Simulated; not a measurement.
Results of a calculation; reference values are marked as such.
Task: Es20+, configuration [Xe] 4f14 5d10 6s1. Code: a radial shooting solver on a logarithmic mesh with Libxc functionals. Model: scalar-relativistic Kohn-Sham, exchange-only LDA, spin-polarised, spherical densities, point nucleus; open shells are filled with parallel spins first (spin-orbit coupling, left out, can overturn this in heavy ions). Some entries of the table are withheld. Estimate them.

orbital  occ.  eigenvalue (eV)  <r^2> (bohr^2)
1s up       1        -139717.4       0.0002105
1s down     1        -139717.2       0.0002105
2s up       1        -27245.51        0.003116
2s down     1        -27245.41        0.003116
2p up       3        -22040.81        0.002918
2p down     3        -22040.72        0.002918
3s up       1        -7367.288         0.02001
3s down     1        -7367.191         0.02001
3p up       3        -5948.643         0.02219
3p down     3        -5948.548         0.02219
3d up       5        -4865.063         0.01860
3d down     5        -4864.972         0.01860
4s up       1        -2274.424         0.09065
4s down     1        -2274.285         0.09065
4p up       3        -1811.859          0.1082
4p down     3        -1811.705          0.1082
4d up       5        -1398.952          0.1167
4d down     5        -1398.787          0.1167
4f up       7        -979.9184          0.1099
4f down     7        -979.7576          0.1099
5s up       1        -843.6690          0.3583
5s down     1        -843.3227          0.3579
5p up       3        -689.7367          0.4486
5p down     3        -689.2480          0.4476
5d up       5        -540.4712          0.5576
5d down     5        -539.7046          0.5551
6s up       1              (1)             (2)
6s down     0              (3)             (4)
6p up       0              (5)           1.475
6p down     0              (6)           1.472
7s up       0        -250.9619           3.065
7s down     0        -249.0041           3.091

Result: 
(1) 6s up eigenvalue (eV): -416.5371
(2) 6s up <r^2> (bohr^2): 1.192
(3) 6s down eigenvalue (eV): -414.0490
(4) 6s down <r^2> (bohr^2): 1.187
(5) 6p up eigenvalue (eV): -358.3103
(6) 6p down eigenvalue (eV): -355.5406

Run time: the run behind this took 0.35 s of wall time on one thread (processor not recorded).
